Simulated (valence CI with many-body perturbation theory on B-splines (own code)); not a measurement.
Values are calculated unless marked as measured or tabulated.
**Ladder of approximations for Th⁵⁸⁺**

Method: relativistic CI+MBPT: four valence electrons over a frozen Dirac-Fock core [Ar] 3d10, radial functions for each j: 11 s, 11 p, 9 d, 7 f, 5 g, 2 h, 1 i, with the one-electron correlation potential Σ1, the two-electron term Σ2, the three-electron term Σ3, Breit, model QED; selected CI, second order for the rest (own B-spline code, finite nucleus).

No measured spectrum was set against this ion. As an estimate, large intervals hold to a few tenths of a per cent, small ones and those within an open d or f shell to about a per cent.

Each rung adds one term. CI alone is the Dirac-Coulomb CI over the frozen core; QED comes last and gives the full result, which names the levels. Energies are above (4s^2 4p1/2^2) J=0 on the same rung, in eV.

Levels are named by their leading jj configuration (3d3/2^4 stands for four electrons in 3d with j = 3/2), which in mixed levels can hold well under half, so a name can repeat and another be missing. Letters in brackets count levels of one name in rising energy.

```
                     Level  CI alone    + Σ1    + Σ2    + Σ3  + Breit    Full
    (4s^2 4p1/2 4p3/2) J=1    272.47  272.92  273.26  273.28   270.24  270.42
    (4s^2 4p1/2 4p3/2) J=2    278.24  278.69  278.96  278.97   275.84  276.02
    (4s 4p1/2^2 4p3/2) J=2    413.75  414.03  414.39  414.44   413.61  411.06
    (4s 4p1/2^2 4p3/2) J=1    433.56  433.83  433.53  433.55   432.70  430.23
    (4s^2 4p1/2 4d3/2) J=2    484.83  484.94  485.07  485.11   481.49  481.00
    (4s^2 4p1/2 4d3/2) J=1    511.26  511.39  510.30  510.29   506.88  506.29
    (4s^2 4p1/2 4d5/2) J=2    555.91  556.20  555.66  555.69   551.15  550.77
        (4s^2 4p3/2^2) J=2    555.02  555.92  556.50  556.52   550.45  550.80
    (4s^2 4p1/2 4d5/2) J=3    557.20  557.49  557.12  557.13   552.40  552.05
        (4s^2 4p3/2^2) J=0    567.22  568.12  568.55  568.54   562.60  562.94
    (4s 4p1/2^2 4d3/2) J=1    627.59  627.52  627.59  627.65   626.49  623.26
    (4s 4p1/2^2 4d3/2) J=2    632.97  632.90  632.92  632.97   631.70  628.47
(4s 4p1/2 4p3/2^2) J=2 [a]    680.34  681.06  681.90  681.96   678.17  675.81
    (4s 4p1/2 4p3/2^2) J=3    692.83  693.55  694.14  694.18   690.18  687.83
    (4s 4p1/2^2 4d5/2) J=3    695.16  695.27  694.90  694.96   692.55  689.49
    (4s 4p1/2 4p3/2^2) J=0    700.09  700.80  701.40  701.43   697.68  695.37
    (4s 4p1/2^2 4d5/2) J=2    705.94  706.05  705.50  705.52   703.25  700.15
(4s 4p1/2 4p3/2^2) J=1 [a]    711.04  711.76  711.81  711.84   707.98  705.66
(4s 4p1/2 4p3/2^2) J=2 [b]    713.11  713.82  713.72  713.75   709.73  707.48
(4s 4p1/2 4p3/2^2) J=1 [b]    715.22  715.95  715.54  715.56   711.79  709.42
    (4s^2 4p3/2 4d3/2) J=2    779.78  780.35  779.75  779.77   773.36  772.88
    (4s^2 4p3/2 4d3/2) J=3    781.87  782.44  782.09  782.10   775.42  775.09
    (4s^2 4p3/2 4d3/2) J=1    782.23  782.80  782.28  782.30   775.83  775.43
    (4s^2 4p3/2 4d3/2) J=0    782.06  782.63  782.16  782.18   775.84  775.44
    (4s^2 4p1/2 4f5/2) J=3    783.90  784.12  783.75  783.69   778.39  777.89
    (4s^2 4p1/2 4f5/2) J=2    792.02  792.25  791.79  791.69   786.55  786.05
    (4s^2 4p1/2 4f7/2) J=3    806.69  807.05  806.52  806.43   800.63  800.17
    (4s^2 4p1/2 4f7/2) J=4    807.06  807.42  807.04  806.95   800.92  800.49
    (4s^2 4p3/2 4d5/2) J=4    822.85  823.59  823.98  824.03   816.34  816.16
    (4s^2 4p3/2 4d5/2) J=2    830.18  830.92  830.94  830.98   823.40  823.19
    (4s^2 4p3/2 4d5/2) J=3    847.02  847.75  846.99  846.98   839.38  839.17
```

Problem. How does the ionisation energy move along the ladder, and which term matters most?

Solution. CI alone 3948.9, + Σ1 3951.0, + Σ2 3951.5, + Σ3 3951.4, + Breit 3945.0, + QED 3944.7 eV. The largest step is Breit, -6.4 eV. NIST lists 3943 ± 6 eV (theoretical).

The run behind this needed 3.4 min of wall time on one thread of Arm Neoverse V1. The host was shared, so the time is rough.
